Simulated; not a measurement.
Results of a calculation; reference values are marked as such.
Q: The mean radii <r> (bohr) of the occupied orbitals of an atom or ion are listed with their occupations. Level of theory: scalar-relativistic Kohn-Sham, r2SCAN, spin-polarised, spherical densities, finite nucleus; meta-GGA in the generalised Kohn-Sham scheme; Fermi nuclear charge, rms radius of each element as measured or else 0.836 A^(1/3) + 0.57 fm (a radial shooting solver on a logarithmic mesh with Libxc functionals).

| orbital | occ. | <r> |
|---|---|---|
| 1s up | 1 | 0.01200 |
| 1s down | 1 | 0.01200 |
| 2s up | 1 | 0.05031 |
| 2s down | 1 | 0.05031 |
| 2p up | 3 | 0.04811 |
| 2p down | 3 | 0.04811 |
| 3s up | 1 | 0.1301 |
| 3s down | 1 | 0.1300 |
| 3p up | 3 | 0.1363 |
| 3p down | 3 | 0.1363 |
| 3d up | 5 | 0.1247 |
| 3d down | 5 | 0.1247 |
| 4s up | 1 | 0.2791 |
| 4s down | 1 | 0.2792 |
| 4p up | 3 | 0.3041 |
| 4p down | 3 | 0.3042 |
| 4d up | 5 | 0.3144 |
| 4d down | 5 | 0.3144 |
| 4f up | 7 | 0.3042 |
| 4f down | 7 | 0.3041 |
| 5s up | 1 | 0.5666 |
| 5s down | 1 | 0.5647 |
| 5p up | 3 | 0.6382 |
| 5p down | 3 | 0.6358 |
| 5d up | 5 | 0.7234 |
| 5d down | 5 | 0.7201 |
| 6s up | 1 | 1.118 |
| 6s down | 1 | 1.120 |
| 5f up | 6 | 0.8822 |
| 6p up | 2 | 1.279 |

Name the element and its charge. Open shells, if any, are filled with parallel spins first.

A: Z = 100, fermium, charge +12: Fm12+ in [Hg] 5f6 6p2. The 1s radius gives Z: for a bare nucleus <r> = (2 gamma + 1)/(2Z) with gamma = sqrt(1 - (Z/c)^2), 0.01184 bohr for Z = 100, and screening makes it slightly larger (0.01200 here). The occupations add up to 88, and the charge is Z minus that.

Timing: the calculation behind this needed 0.19 s of wall time on one thread (processor not recorded).
